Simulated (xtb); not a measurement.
The xtb input:
```
$ xtb mol.xyz --gfn 1 --uhf 1 --alpb benzene --json

# file mol.xyz
11

O     -0.04888471    -0.67223206     0.06807397
C     -0.05570954     0.72754744    -0.05659302
C      1.22552848    -1.23619647    -0.08169678
C     -1.41454210     1.25589409     0.10965413
H      0.63394195     1.17647237     0.69219054
H      0.36058092     1.02033849    -1.04593889
H      1.10629343    -2.31142651     0.03364220
H      1.64551219    -1.02047035    -1.07312140
H      1.92143774    -0.86287170     0.68131421
H     -2.22288454     0.58182199     0.29733567
H     -1.58546504     2.31052188     0.04179988
```

What does this run give for the dipole moment, Mulliken partial charges (not CM5) in atom order?


```json
{
  "dipole_moment": "2.48 D",
  "partial_charges_in_atom_order": "O1 -0.47, C2 0.22, C3 0.17, C4 -0.13, H5 0.03, H6 0.03, H7 0.03, H8 0.02, H9 0.02, H10 0.05, H11 0.04"
}
```
